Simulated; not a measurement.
Two structures of CH₇NOSi, closed shell, reached by relaxing down either side of one saddle point (PBE0-D4/def2-TZVP). Energies are electronic, without zero-point energy. Program: an electronic-structure code. Basis: def2-TZVPP and def2-QZVPP. Cores are frozen in the correlated methods. Extrapolation: Hartree–Fock as exp(−7.88 √X), correlation as X^−2.97. First:

Si1  (-0.798, 0.602, -0.465)
N2  (0.592, 1.253, -1.209)
O3  (-0.680, -0.945, 0.081)
C4  (0.230, -1.330, 1.082)
H5  (1.267, -1.219, 0.745)
H6  (-1.078, 1.505, 0.685)
H7  (-1.905, 0.530, -1.443)
H8  (1.273, 1.788, -0.699)
H9  (0.943, 0.934, -2.096)
H10  (0.056, -2.380, 1.323)
H11  (0.098, -0.739, 1.997)
(Å)

Second:

Si1  (-0.828, 0.171, 0.071)
N2  (1.072, 0.940, -0.819)
O3  (-1.761, -0.922, 0.956)
C4  (-0.356, -1.351, 0.923)
H5  (1.750, 1.101, -0.083)
H6  (-0.870, 1.487, 0.756)
H7  (-1.318, 0.182, -1.330)
H8  (0.952, 1.805, -1.336)
H9  (1.456, 0.245, -1.449)
H10  (-0.210, -2.300, 0.404)
H11  (0.113, -1.358, 1.908)
(Å)

Q: Which bonds change from the first to the second?

A: CH₇NOSi ([CH3][O][SiH2][NH2]) → CH₄OSi ([CH2]1[O][SiH2]1) + NH₃; bonds formed: Si1–C4, N2–H5; bonds broken: Si1–N2, C4–H5.

Q: Give the saddle point's structure and its height above each. (Judge from chemistry; the value comes from the calculation.)

A: By the calculation: 72.66 kcal/mol above the first and 21.83 kcal/mol above the second (CCSD(T) at an estimated basis limit (MP2 extrapolated from triple and quadruple zeta, plus CCSD(T) − MP2 in triple zeta)).
Si1  (-0.868, 0.412, -0.155)
N2  (0.860, 0.663, -0.861)
O3  (-1.176, -1.146, 0.163)
C4  (0.062, -1.049, 1.015)
H5  (1.079, 0.009, 0.027)
H6  (-1.008, 1.475, 0.869)
H7  (-1.705, 0.815, -1.330)
H8  (1.253, 1.595, -0.806)
H9  (1.049, 0.249, -1.768)
H10  (0.683, -1.919, 0.779)
H11  (-0.230, -1.102, 2.066)
(Å)

The T1 diagnostic stays at or below 0.013.

Labels in which every atom is bracketed show which atoms are joined, not bond orders.

For scale, one of the runs: CCSD(T)/def2-TZVPP, 233 basis functions, launched by `dft run in.yaml --threads 4 --pin off --events-out ev --progress --plain --max-ram 9574MiB`. The run took 64 s on 4 CPU threads of an Arm Neoverse V2 (shared host), with 4.2 GiB of host memory at its peak.
